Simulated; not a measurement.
The aim was a calculation of Cl$_{3}$Ge, doublet, geometry from GFN2-xTB with SVWN5/3-21G.

Here is a job for the program.
Input:
```yaml
crystal:
  periodic: [false, false, false]
  atoms:
    - {symbol: Cl, position_ang: [-1.47561963, -1.37868741, -0.28744895]}
    - {symbol: Ge, position_ang: [0.00218824, 0.01532854, 0.53081660]}
    - {symbol: Cl, position_ang: [-0.45053478, 1.95127180, -0.38783493]}
    - {symbol: Cl, position_ang: [1.92203537, -0.60143812, -0.32390030]}
basis:
  gaussian:
    orbitals: 3-21G.json
hamiltonian:
  xc: {name: SVWN5}
magnetization: {spin_polarized: true, initial_magnetization: 1}
accuracy: tight
```
The basis file holds 3-21G in the JSON format of the Basis Set Exchange.

The log (banner, timings and long lists left out):

```
Error: YAML parse error: error: line 14 column 1: unknown variant `tight`, expected one of low, medium, high
  --> <input>:14:1
   |
12 |   xc: {name: SVWN5}
13 | magnetization: {spin_polarized: true, initial_magnetization: 1}
14 | accuracy: tight
   | ^ unknown variant `tight`, expected one of low, medium, high
```

Why isn't this the intended calculation, and what should change?

accuracy has a value that isn't offered. The program stops before any SCF cycle: `Error: YAML parse error: error: line 14 column 1: unknown variant 'tight', expected one of low, medium, high`. Mend: low, medium or high.
```diff
 magnetization: {spin_polarized: true, initial_magnetization: 1}
-accuracy: tight
```
The mended run converges to -3433.43375 Eh.
